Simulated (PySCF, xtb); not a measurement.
One start, two levels: InF2(OH), start shape: pyramidal, angles summing to 284°.

```xyz
5

In    -0.0508     0.8007     0.7521
F     -0.4713     1.3588    -1.1393
F     -1.7420    -0.2730     0.9805
O      1.1210    -0.8549     0.1801
H      1.1430    -1.0318    -0.7734
```
Charge 0, spin multiplicity 1.

With GFN2-xTB as run in xtb the first stationary point (minimum) lies 22.3 kcal/mol below the start; the intended bonds are there, in a shape that is trigonal planar; point group Cs.

### Question
What does B3LYP-D3(BJ)/def2-SVP with def2 ECPs, restricted, density fitting (PySCF 2.14.0) give from the same start?

### Answer
The same connectivity: the first stationary point (minimum) lies 44.4 kcal/mol below the start; the intended bonds are there, in a shape that is trigonal planar; point group Cs.
Bond lengths (Å): In1–F2 1.957, In1–F3 1.946, In1–O4 1.986, O4–H5 0.970; angles (°): F2–In1–F3 115.5, F2–In1–O4 122.2, F3–In1–O4 122.3, In1–O4–H5 110.3.  Bonds are judged by distance (1.2 times the sum of covalent radii, 1.32 for bridging hydrogen, 1.5 where pieces are held stiffly; atoms across a flat four-ring of two O, N, S or halogen bridges, and doubly bridged s-block atoms, are not joined).
